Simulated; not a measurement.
Geometry optimisation, DFT PBEsol, scalar-relativistic, plane waves, PAW.

Input:

```yaml
accuracy: low
crystal:
  lattice:
    - [11.518769, 0.0, 0.0]
    - [5.759385, 9.975547, 0.0]
    - [0.0, 0.0, 17.868765]
  atoms:
    - { symbol: H, position: [0.1111111, 0.1111111, 0.0559636] }
    - { symbol: H, position: [0.4444444, 0.1111111, 0.0559636] }
    - { symbol: H, position: [0.7777778, 0.1111111, 0.0559636] }
    - { symbol: H, position: [0.1111111, 0.4444444, 0.0559636] }
    - { symbol: H, position: [0.4444444, 0.4444444, 0.0559636] }
    - { symbol: H, position: [0.7777778, 0.4444444, 0.0559636] }
    - { symbol: H, position: [0.1111111, 0.7777778, 0.0559636] }
    - { symbol: H, position: [0.4444444, 0.7777778, 0.0559636] }
    - { symbol: H, position: [0.7777778, 0.7777778, 0.0559636] }
    - { symbol: Si, position: [0.1111111, 0.1111111, 0.1399089] }
    - { symbol: Si, position: [0.4444444, 0.1111111, 0.1399089] }
    - { symbol: Si, position: [0.7777778, 0.1111111, 0.1399089] }
    - { symbol: Si, position: [0.1111111, 0.4444444, 0.1399089] }
    - { symbol: Si, position: [0.4444444, 0.4444444, 0.1399089] }
    - { symbol: Si, position: [0.7777778, 0.4444444, 0.1399089] }
    - { symbol: Si, position: [0.1111111, 0.7777778, 0.1399089] }
    - { symbol: Si, position: [0.4444444, 0.7777778, 0.1399089] }
    - { symbol: Si, position: [0.7777778, 0.7777778, 0.1399089] }
    - { symbol: Si, position: [-0.1111111, 0.2222222, 0.1837706] }
    - { symbol: Si, position: [0.2222222, 0.2222222, 0.1837706] }
    - { symbol: Si, position: [0.5555556, 0.2222222, 0.1837706] }
    - { symbol: Si, position: [-0.1111111, 0.5555556, 0.1837706] }
    - { symbol: Si, position: [0.2222222, 0.5555556, 0.1837706] }
    - { symbol: Si, position: [0.5555556, 0.5555556, 0.1837706] }
    - { symbol: Si, position: [-0.1111111, 0.8888889, 0.1837706] }
    - { symbol: Si, position: [0.2222222, 0.8888889, 0.1837706] }
    - { symbol: Si, position: [0.5555556, 0.8888889, 0.1837706] }
    - { symbol: Si, position: [-0.1111111, 0.2222222, 0.3153554] }
    - { symbol: Si, position: [0.2222222, 0.2222222, 0.3153554] }
    - { symbol: Si, position: [0.5555556, 0.2222222, 0.3153554] }
    - { symbol: Si, position: [-0.1111111, 0.5555556, 0.3153554] }
    - { symbol: Si, position: [0.2222222, 0.5555556, 0.3153554] }
    - { symbol: Si, position: [0.5555556, 0.5555556, 0.3153554] }
    - { symbol: Si, position: [-0.1111111, 0.8888889, 0.3153554] }
    - { symbol: Si, position: [0.2222222, 0.8888889, 0.3153554] }
    - { symbol: Si, position: [0.5555556, 0.8888889, 0.3153554] }
    - { symbol: Si, position: [0.0, 0.0, 0.359217] }
    - { symbol: Si, position: [0.3333333, 0.0, 0.359217] }
    - { symbol: Si, position: [0.6666667, 0.0, 0.359217] }
    - { symbol: Si, position: [0.0, 0.3333333, 0.359217] }
    - { symbol: Si, position: [0.3333333, 0.3333333, 0.359217] }
    - { symbol: Si, position: [0.6666667, 0.3333333, 0.359217] }
    - { symbol: Si, position: [0.0, 0.6666667, 0.359217] }
    - { symbol: Si, position: [0.3333333, 0.6666667, 0.359217] }
    - { symbol: Si, position: [0.6666667, 0.6666667, 0.359217] }
    - { symbol: H, position: [0.6666667, 0.0, 0.4403642] }
    - { symbol: H, position: [0.0, 0.3333333, 0.4403642] }
    - { symbol: H, position: [0.3333333, 0.3333333, 0.4403642] }
    - { symbol: H, position: [0.6666667, 0.3333333, 0.4403642] }
    - { symbol: H, position: [0.0, 0.6666667, 0.4403642] }
    - { symbol: H, position: [0.3333333, 0.6666667, 0.4403642] }
    - { symbol: H, position: [0.6666667, 0.6666667, 0.4403642] }
    - { symbol: Cl, position: [0.6648883, -0.0001545, 0.5153554], spin: 1.0 }
magnetization:
  spin_polarized: true
basis:
  ecutwfc: 420.0
kpoints:
  mp_grid: { grid: [1, 1, 1] }
hamiltonian:
  xc: pbesol
  pseudopotentials: { kind: paw, paw: { folder: soft_1 } }
scf:
  occupations: { method: fermi_dirac, width: 0.02 }
  lower_state_search: "off"
relax:
  f_tol: 0.08
  max_steps: 25
  adjacent_minimum: "off"
  constraints:
    - { sites: [0, 1, 2, 3, 4, 5, 6, 7, 8, 9, 10, 11, 12, 13, 14, 15, 16, 17] }
output:
  write_density: true
  write_potential: true
  elf: true
  volumetric_format: npy
```

Launched with:

```bash
$ dft run input.yaml --threads 4 --pin off --max-ram 10240MiB --backend cpu --events-out ev --progress --plain --runs-dir out
```

Q: Where does it end, and by what steps?

A: The run converged. The threshold is loose, so the end isn't yet a minimum. Limits of this set-up: coarse k mesh, thin slab, slab without dipole correction, PAW files made for another functional, a typed lattice constant that wasn't relaxed here, low accuracy level. After 10 steps the energy has fallen by 1.681 eV; Cl53 moved furthest, 0.89 Å. Parted: Si39–H46 (1.45 → 2.06 Å).

```tsv
step	energy less start (eV)	largest force component (eV/Å)	accepted
0	0.0000	5.217	yes
1	-1.2913	1.988	yes
2	-1.5375	0.594	yes
3	-1.5996	0.347	yes
4	-1.6135	0.095	yes
5	-1.6082	0.206	no
6	-1.6225	0.135	yes
7	-1.6418	0.235	yes
8	-1.6573	0.286	yes
9	-1.6769	0.111	yes
10	-1.6810	0.072	yes
```

```xyz
53
Lattice="11.5188 0.0000 0.0000 5.7594 9.9755 0.0000 0.0000 0.0000 17.8688" Properties=species:S:1:pos:R:3
H 1.920 1.108 1.000
H 5.759 1.108 1.000
H 9.599 1.108 1.000
H 3.840 4.434 1.000
H 7.679 4.434 1.000
H 11.519 4.434 1.000
H 5.759 7.759 1.000
H 9.599 7.759 1.000
H 13.439 7.759 1.000
Si 1.920 1.108 2.500
Si 5.759 1.108 2.500
Si 9.599 1.108 2.500
Si 3.840 4.434 2.500
Si 7.679 4.434 2.500
Si 11.519 4.434 2.500
Si 5.759 7.759 2.500
Si 9.599 7.759 2.500
Si 13.439 7.759 2.500
Si -0.001 2.221 3.217
Si 3.841 2.221 3.214
Si 7.679 2.215 3.267
Si 1.920 5.542 3.248
Si 5.762 5.542 3.238
Si 9.597 5.542 3.237
Si 3.844 8.867 3.251
Si 7.679 8.864 3.215
Si 11.514 8.867 3.253
Si -0.006 2.248 5.547
Si 3.854 2.248 5.544
Si 7.681 2.121 5.599
Si 1.923 5.519 5.591
Si 5.754 5.512 5.577
Si 9.609 5.511 5.575
Si 3.729 8.850 5.607
Si 7.681 8.789 5.574
Si 11.645 8.848 5.609
Si -0.035 -0.031 5.841
Si 3.887 -0.034 5.825
Si 7.688 -0.005 6.594
Si 1.925 3.303 6.331
Si 5.790 3.295 6.327
Si 9.573 3.295 6.324
Si 3.844 6.625 6.342
Si 7.682 6.586 6.343
Si 11.519 6.623 6.341
H 7.563 0.103 8.647
H 1.926 3.276 7.836
H 5.729 3.294 7.831
H 9.629 3.295 7.829
H 3.841 6.633 7.848
H 7.683 6.656 7.847
H 11.521 6.634 7.847
Cl 7.420 0.293 10.011
```

Whether the end is a true minimum wasn't checked by a vibrational analysis.

Run time: 4.4 min on 4 threads of Arm Neoverse V1, on a shared host, peak memory 2.2 GiB.
